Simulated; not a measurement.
Starting geometry of a relaxation: BH4, start shape: trigonal monopyramidal.

```xyz
5

B      0.0000     0.0000    -0.2344
H      0.0000     0.0000     0.9375
H      1.1718     0.0000    -0.2344
H     -0.5859     1.0148    -0.2344
H     -0.5859    -1.0148    -0.2344
```
Charge 0, spin multiplicity 2.

**Question.** Does this structure survive relaxation with Hartree-Fock/def2-TZVP, unrestricted, and what comes out?

**Answer.** After 24 energy evaluations the energy has fallen by 18.9 kcal/mol and it ends as separated BH3 + H (closest contact B1···H2 4.6 Å), SMILES B.[H]. Against the intended bonding: No longer counted as bonds: B1–H2 (1.17 → 4.61 Å). The end point (C3v): very flat minimum (lowest mode 8 cm⁻¹; its symmetry is not resolved).

Final geometry:
```xyz
5

B      0.0000     0.0000    -0.9220
H     -0.0001     0.0000     3.6880
H      1.1882     0.0000    -0.9224
H     -0.5941     1.0290    -0.9219
H     -0.5941    -1.0290    -0.9219
```

Another start of this set ends 2.64 kcal/mol lower at this level (four-coordinate with largest angles of 128° and 113°, with a short H···H contact of 1.05 Å; C2v). At the end point <S²> = 0.75. Which piece holds the spin is not read from the run. Distances between the pieces and their soft modes are only loosely converged. Bonds are judged by distance (1.2 times the sum of covalent radii, 1.32 for bridging hydrogen, 1.5 where pieces are held stiffly; atoms across a flat four-ring of two O, N, S or halogen bridges, and doubly bridged s-block atoms, are not joined).
